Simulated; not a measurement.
Reactions of `C=CCSCC`.

Isolated molecules relaxed with PBE0-D4/def2-TZVP; ΔE leaves out vibrations. CCSD(T)/CBS adds triple-zeta CCSD(T) − MP2 to the extrapolated MP2 energy (def2 sets, frozen cores). This one scheme is used for every species. Elements past krypton have def2 core potentials. For I outer-core shells are correlated without core-valence functions, which leaves a few kJ/mol of doubt a bond. Each species was taken in one conformer, which may not be the lowest.

Task: Order these by ΔE at CCSD(T)/CBS, lowest first. (Best estimate.)
A. `C=CCSCC` + `CCC(N)=O` → `CCCCC(N)=O` + `C=CCS`
B. `C=CCSCC` + `O=CO` → `C=CCOC=O` + `CCS`
C. `C=CCSCC` + H–F → `C=CF` + `CCSC`
D. `C=CCSCC` + HI → `C=CI` + `CCSC`
E. `C=CCSCC` + `ClCCl` → `CCC(Cl)Cl` + `C=CCS`
F. `C=CCSCC` + `CO[SiH2]OC` → `C=CC[SiH](OC)OC` + `CCS`

Result: F (-9.5 kcal/mol), E (-2.8 kcal/mol), A (+1.8 kcal/mol), D (+4.7 kcal/mol), B (+10.0 kcal/mol), C (+13.4 kcal/mol).

Largest T1 diagnostic: 0.016, for `O=CO`.

Wall times of runs on species here: PBE0-D4/def2-TZVP vibrational analysis (14 runs), 1.2 s to 3.4 min each. They ran on 2 to 4 threads of various AMD EPYC, Arm Neoverse and Intel Xeon processors (where recorded), plus one NVIDIA H100 GPU for one of the runs. Some shared hosts and GPUs; development build.
